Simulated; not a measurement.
Results of a calculation; reference values are marked as such.
Species: Rf6+. Configuration: [Rn] 5f12 (the NIST ground configuration). Code: a radial shooting solver on a logarithmic mesh with Libxc functionals. Model: scalar-relativistic Kohn-Sham, SCAN, spin-polarised, spherical densities, finite nucleus; open shells are filled with parallel spins first (spin-orbit coupling, left out, can overturn this in heavy ions); meta-GGA in the generalised Kohn-Sham scheme; Fermi nuclear charge, rms radius 5.95 fm (estimated from 0.836 A^(1/3) + 0.57 fm).

Normalised radial functions P(r) = r R(r), r in bohr:

```
   r/bohr * 6p down, o 5f up (the largest magnitude, 1.14, reaches the edge; | marks zero, & curves that meet)
0.0008561                             &
 0.001142                             &
 0.001523                             &
 0.002031                             &
 0.002709                             &
 0.003613                             o*
 0.004858                             o*
 0.006479                             o *
 0.008642                             o *
  0.01153                             o  *
  0.01537                             o   *
   0.0205                             o    *
  0.02735                             o    *
  0.03648                             |o *
  0.04865                             *o
  0.06489                         *   |  o
  0.08654                       *     |     o
   0.1154                        *    |         o
    0.154                             | *           o
   0.2053                             |        *     o
   0.2739                             |     *  o
   0.3653                       *  o  |
   0.4911           o    *            |
    0.655  o                      *   |
   0.8736   o                         |             *
    1.165          o                  |                       *
    1.554                   o         |                    *
    2.073                         o   |          *
    2.765                            o|  *
    3.687                             &
```

6p down: eigenvalue -104.86 eV, 4 radial nodes at r = 0.0503, 0.142, 0.322, 0.704 bohr, <r> = 1.36 bohr, 90 % of the charge inside 1.92 bohr. 5f up: eigenvalue -96.696 eV, 1 radial node at r = 0.343 bohr, <r> = 0.881 bohr, 90 % of the charge inside 1.35 bohr.

Run time: the calculation behind this took 0.32 s of wall time on one thread (processor not recorded).
